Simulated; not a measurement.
Reaction (formal exchange of groups at a Ge–N bond): `C=[N][GeH2][NH2]` + `CC(O)F` → `[NH2][GeH2][F]` + `C=NC(C)O`

Computed with an electronic-structure code on PBE0-D4/def2-TZVP structures; ΔE is electronic, products minus reactants. CBS: MP2 limit from def2 TZ/QZ plus the TZ coupled-cluster correction, frozen cores. For Ge outer-core shells are correlated without core-valence functions, which leaves a few kJ/mol of doubt a bond. Scalar relativity is left out up to krypton. Each species was taken in one conformer, which may not be the lowest.

`C=[N][GeH2][NH2]`:

Z-matrix (Å, degrees):
```
Ge
N 1 1.872
N 1 1.829 2 112.0
H 1 1.546 2 108.7 3 -119.4
H 1 1.534 2 106.9 3 117.6
C 2 1.258 1 118.8 3 121.3
H 3 1.011 1 114.0 2 63.3
H 3 1.011 1 114.4 2 -62.4
H 6 1.097 2 120.0 1 -179.5
H 6 1.104 2 124.9 1 0.6
```

`CC(O)F`:

Z-matrix (Å, degrees):
```
C
C 1 1.500
H 1 1.091 2 109.3
H 1 1.091 2 110.0 3 119.6
H 1 1.090 2 110.0 3 -120.1
O 2 1.377 1 109.2 3 -56.3
F 2 1.391 1 109.1 3 63.2
H 2 1.098 1 112.4 3 179.2
H 6 0.962 2 108.9 1 -174.9
```

`[NH2][GeH2][F]`:

```xyz
7

N     0.472   -1.044    0.148
Ge   -0.274    0.606    0.166
F    -0.546    1.208   -1.456
H    -0.098   -1.786   -0.229
H     1.406   -1.106   -0.229
H     0.705    1.597    0.801
H    -1.665    0.525    0.801
```

`C=NC(C)O`:

Z-matrix (Å, degrees):
```
C
N 1 1.447
O 1 1.403 2 108.6
C 1 1.516 2 109.1 3 -122.5
H 1 1.100 2 111.6 3 115.6
C 2 1.257 1 118.2 3 -126.1
H 3 0.964 1 106.8 2 -46.6
H 4 1.091 1 109.4 2 175.3
H 4 1.093 1 110.0 2 55.5
H 4 1.092 1 111.0 2 -64.3
H 6 1.090 2 119.5 1 -179.6
H 6 1.098 2 123.2 1 0.5
```

| level | ΔE (kJ/mol) |
| --- | --- |
| MP2/def2-TZVPP | -79.9 |
| HF/def2-QZVPP | -74.7 |

(1) What does CCSD(T)/CBS give? (An estimate is asked.)

Largest T1 diagnostic among the species: 0.012.

Answers

(1) The calculation gave: -76.7 kJ/mol. The listed levels differ from it by -3.2, 2.0 kJ/mol.

CCSD(T)/CBS has its own doubt, a few kJ/mol and more with outer-core shells, so smaller differences from it don't rank the levels.

Wall-clock times of runs on species here (7 to 12 atoms): PBE0-D4/def2-TZVPP single point (4 runs), 2 to 10 s each on 2 to 4 threads; MP2/def2-QZVPP single point (3 runs), 21 to 53 s each on 2 to 4 threads; PBE0-D4/def2-TZVP relaxation (4 runs), 17 to 75 s each on 2 to 4 threads; PBE0-D4/def2-TZVP vibrational analysis (2 runs), 51 s to 3.9 min each on 2 threads. They ran on various AMD EPYC, Arm Neoverse and Intel Xeon processors. The hosts were shared with other jobs. The program was a development build.
